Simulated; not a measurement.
Reactions of C$_{2}$H$_{7}$GaN$_{2}$ (`N=C[CH2][GaH][NH2]`).

Gas-phase electronic energies from the program, PBE0-D4/def2-TZVP geometries. CBS: MP2 limit from def2 TZ/QZ plus the TZ coupled-cluster correction, frozen cores. This one scheme is used for every species. Triplets are unrestricted, without spin–orbit coupling. For Ga outer-core shells are correlated without core-valence functions, which leaves a few kJ/mol of doubt a bond. Scalar relativity is left out up to krypton. Each species was taken in one conformer, which may not be the lowest.

(1) Order these by ΔE at CCSD(T)/CBS, lowest first. (An estimate is asked.)
A. `N=C[CH2][GaH][NH2]` + `O[SiH2]O[SiH2][SiH3]` → `[NH2][GaH][O][SiH2]O` + `N=CC[SiH2][SiH3]`
B. `N=C[CH2][GaH][NH2]` + H₂ → `[NH2][GaH2]` + `CC=N`
C. `N=C[CH2][GaH][NH2]` + H₂ → `[CH3][GaH][NH2]` + `C=N`
D. `N=C[CH2][GaH][NH2]` + `C[O][AlH2]` → `[NH2][GaH][AlH2]` + `COCC=N`
E. `N=C[CH2][GaH][NH2]` + H₂O → `[NH2][GaH][OH]` + `CC=N`
F. `N=C[CH2][GaH][NH2]` + CH₃OH → `COCC=N` + `[NH2][GaH2]`
G. `N=C[CH2][GaH][NH2]` → `[CH2]` (triplet) + `N=[CH][GaH][NH2]`

Largest T1 diagnostic: 0.015, for `[NH2][GaH][AlH2]`.

Answers

(1) E (-0.63 eV), C (-0.37 eV), B (-0.22 eV), A (+0.14 eV), F (+0.81 eV), D (+2.01 eV), G (+4.86 eV).

Wall-clock times of runs on species here: PBE0-D4/def2-TZVP vibrational analysis (12 runs), 0.15 s to 2.1 min each. They ran on 2 to 4 threads of various AMD EPYC and Arm Neoverse processors (where recorded), plus one NVIDIA H100 GPU for one of the runs. Some shared hosts and GPUs; development build.
